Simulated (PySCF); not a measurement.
Ligand exchange on a metal centre used in film growth or etching (Mo OH-CH3). Isolated molecules, 0 K electronic values unless said otherwise. One relaxed conformer stands for each flexible species; it need not be the lowest. In the def2 sets, heavy atoms carry core potentials. All members: neutral, multiplicity 1. Level: TPSSh-D3(BJ)/def2-TZVP // BP86-D3(BJ)/def2-SVP (PySCF), beside PBE-D3(BJ)/def2-TZVP // BP86-D3(BJ)/def2-SVP (PySCF) at the same geometries. 

| species | HOMO–LUMO gap, PBE (eV) | HOMO–LUMO gap, TPSSh-D3(BJ) (eV) |
|---|---|---|
| [Mo(OH)4(CH3)2] | 2.24 | 3.20 |
| [Mo(CH3)6] | 2.81 | withheld |
| [Mo(OH)5(CH3)] | 2.89 | 3.82 |
| [Mo(OH)6] | 2.92 | 3.90 |
| [Mo(OH)(CH3)5] | 2.94 | 3.92 |
| [Mo(OH)2(CH3)4] | 3.01 | 3.99 |

Q: Fit y = a + b·x, y being the HOMO–LUMO gap at the first level, to the 5 complete rows by least squares, with x = the PBE value in eV. Give a, b and the rms residual, and predict the withheld value.

A: Means of the 5 rows: x̄ = 2.8, ȳ = 3.766 eV. Σ(x − x̄)² = 0.3998 and Σ(x − x̄)(y − ȳ) = 0.4065, so b = 1.017 and a = ȳ − b·x̄ = 0.918 eV. The rms residual is 0.019 eV. At x = 2.81 the line gives 3.78 eV. The run for [Mo(CH3)6] gave 3.76 eV, so the line is off by 0.02 eV, within twice the rms residual.

Codes: PySCF.
